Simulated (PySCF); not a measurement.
**Spin states and ions at one geometry of ThO2**

PySCF 2.14.0, RKS PBE0, Th Stuttgart RSC 1997 with ECP60, O def2-SVP; non-relativistic Hamiltonian with scalar-relativistic core potentials where named; density fitting; no spin-orbit coupling; singlets restricted, open shells unrestricted. The geometry is relaxed for charge 0, singlet, vacuum:

```xyz
3

Th    0.0276    0.4884    0.0000
O    -0.0270   -0.4766    1.6231
O    -0.0270   -0.4766   -1.6231
```

Energies count from the relaxed state; an electron taken off or put on is at rest in vacuum. Charges and spins are Mulliken's.

Question: Order these states by energy, lowest first.
A. charge -1, doublet, vacuum
B. charge 0, triplet, vacuum
C. charge +1, doublet, vacuum
D. charge 0, singlet, vacuum

Answer: A (-0.96 eV), D (0.00 eV), B (2.74 eV), C (8.86 eV).

Question: How do charge and spin on the first atom follow?

Answer: 
```json
{"state": "charge 0, singlet, vacuum", "spin squared": "0.00", "charge on Th1 (e)": "1.00", "spin on Th1 (e)": "0.00", "dipole about the centre of mass (D)": "6.78"}
{"state": "charge 0, triplet, vacuum", "spin squared": "2.01", "charge on Th1 (e)": "0.82", "spin on Th1 (e)": "1.14", "dipole about the centre of mass (D)": "2.82"}
{"state": "charge +1, doublet, vacuum", "spin squared": "0.76", "charge on Th1 (e)": "1.68", "spin on Th1 (e)": "0.09", "dipole about the centre of mass (D)": "5.05"}
{"state": "charge -1, doublet, vacuum", "spin squared": "0.75", "charge on Th1 (e)": "0.09", "spin on Th1 (e)": "1.05", "dipole about the centre of mass (D)": "2.80"}
```

With an electron taken off (doublet) the charges change, summed by element, by Th +0.67 e, O +0.33 e. The vertical ionisation energy is 8.86 eV, against −ε(HOMO) = 6.60 eV of the relaxed state. The level lies 2.3 eV too high, as is usual for semilocal functionals and global hybrids, which keep a self-interaction error.

With an electron put on (doublet) the charges change, summed by element, by Th -0.91 e, O -0.09 e. The vertical electron affinity is 0.96 eV, against −ε(LUMO) = 2.26 eV of the relaxed state. The basis has no diffuse functions, which an added electron needs. The added electron's level lies above zero.

Open shells may have lower solutions than those found.

Timing: 6 timed runs behind this (inputs of 3 atoms) took 2.6 to 52 s of wall time each (median 11 s), on 2 threads of Intel Xeon Platinum 8375C (Ice Lake). The hosts were shared with other jobs, which can slow a run.
